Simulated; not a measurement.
Task: Species: Ds I. Configuration: [Rn] 5f14 6d8.75 7s1 7d0.25 (fractional occupations, a model configuration). Calculated with a radial shooting solver on a logarithmic mesh with Libxc functionals: Dirac Kohn-Sham, PBE, spin-unpolarised, spherical densities, point nucleus; open shells are shared between the two j in proportion to 2j + 1. Some entries of the table are withheld. Estimate them.

| orbital | occ. | eigenvalue (eV) | <r> (bohr) |
|---|---|---|---|
| 1s1/2 | 2 | -183490.5 | 0.01008 |
| 2s1/2 | 2 | -36953.30 | 0.04145 |
| 2p1/2 | 2 | (1) | 0.03247 |
| 2p3/2 | 4 | (2) | 0.04557 |
| 3s1/2 | 2 | -9836.664 | 0.1098 |
| 3p1/2 | 2 | -9311.224 | (3) |
| 3p3/2 | 4 | -6942.389 | (4) |
| 3d3/2 | 4 | -6200.786 | (5) |
| 3d5/2 | 6 | -5789.188 | (6) |
| 4s1/2 | 2 | -2774.232 | 0.2359 |
| 4p1/2 | 2 | -2528.876 | 0.2322 |
| 4p3/2 | 4 | -1859.183 | 0.2751 |
| 4d3/2 | 4 | -1500.701 | 0.2667 |
| 4d5/2 | 6 | -1391.126 | 0.2782 |
| 4f5/2 | 6 | -920.0912 | (7) |
| 4f7/2 | 8 | -888.1152 | (8) |
| 5s1/2 | 2 | -701.8792 | 0.4690 |
| 5p1/2 | 2 | -595.7027 | 0.4788 |
| 5p3/2 | 4 | -407.2514 | 0.5641 |
| 5d3/2 | 4 | -259.1933 | 0.5998 |
| 5d5/2 | 6 | -232.4082 | 0.6259 |
| 6s1/2 | 2 | -120.4147 | 0.9740 |
| 6p1/2 | 2 | -84.0343 | 1.051 |
| 5f5/2 | 6 | -59.8561 | (9) |
| 5f7/2 | 8 | -54.5061 | (10) |
| 6p3/2 | 4 | -47.3002 | 1.298 |
| 7s1/2 | 1 | -9.8209 | 2.593 |
| 6d3/2 | 3.5 | -9.1768 | 1.818 |
| 6d5/2 | 5.25 | -6.7195 | 1.993 |
| 7d3/2 | 0.1 | -0.2754 | 23.22 |
| 7d5/2 | 0.15 | -0.2749 | 23.27 |

Result: 
(1) 2p1/2 eigenvalue (eV): -35764.49
(2) 2p3/2 eigenvalue (eV): -25931.18
(3) 3p1/2 <r> (bohr): 0.1020
(4) 3p3/2 <r> (bohr): 0.1253
(5) 3d3/2 <r> (bohr): 0.1069
(6) 3d5/2 <r> (bohr): 0.1133
(7) 4f5/2 <r> (bohr): 0.2577
(8) 4f7/2 <r> (bohr): 0.2631
(9) 5f5/2 <r> (bohr): 0.7451
(10) 5f7/2 <r> (bohr): 0.7638

The run behind this took 0.76 s of wall time on one thread (processor not recorded).
